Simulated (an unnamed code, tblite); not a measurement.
Cost and result up the ladder for Be(SMe)2 (C2H6BeS2) (11 atoms). Charge 0, multiplicity 1. Geometry: PBE-D4/def2-SVP.

```xyz
11

Be    0.6183    0.6039   -0.5751
S     1.1459    1.5612    0.9848
C     1.4970    0.1841    2.1698
H     0.6645   -0.5420    2.2194
H     1.6212    0.6474    3.1668
H     2.4344   -0.3377    1.9010
S     0.0990   -0.3457   -2.1424
C    -1.7392   -0.4206   -1.9446
H    -2.0334   -0.7942   -0.9463
H    -2.1122   -1.1272   -2.7099
H    -2.1956    0.5708   -2.1236
```

The unnamed code on 2 threads of Arm Neoverse V2 on a shared host; xTB runs through tblite. Times are rough, summed over both states, and most runs start from the orbitals of an earlier one. PBE0-D4/def2-TZVP serves as the yardstick here, not as an exact answer. The other state is a doublet.

The xTB rows come from tblite. HOMO above LUMO, or a gap near zero within one spin, warns that the state may not be the lowest or that an electron is smeared out.

Raw xTB energies of ions are shifted by several eV.

```json
{"level": "GFN2-xTB", "functions": "36"}
{"level": "GFN1-xTB", "functions": "42"}
{"level": "PBE-D4/def2-TZVP", "functions": "191", "wall time": "7.6 s"}
{"level": "PBE0-D4/def2-TZVP (with forces)", "functions": "191", "wall time": "14 s"}
{"level": "r2SCAN-D4/def2-TZVP", "functions": "191", "wall time": "17 s"}
```

**Question.** Estimate what each level gives for the vertical IE (eV).

**Answer.** 
| level | vertical IE (eV) | difference from PBE0-D4/def2-TZVP (eV) | remarks |
| --- | --- | --- | --- |
| GFN2-xTB | 13.33 | 4.42 | – |
| GFN1-xTB | 13.67 | 4.76 | – |
| PBE-D4/def2-TZVP | 8.57 | -0.34 | gap within one spin near zero (+1 doublet) |
| PBE0-D4/def2-TZVP (with forces) | 8.91 | 0.00 | – |
| r2SCAN-D4/def2-TZVP | 8.70 | -0.21 | gap within one spin near zero (+1 doublet) |
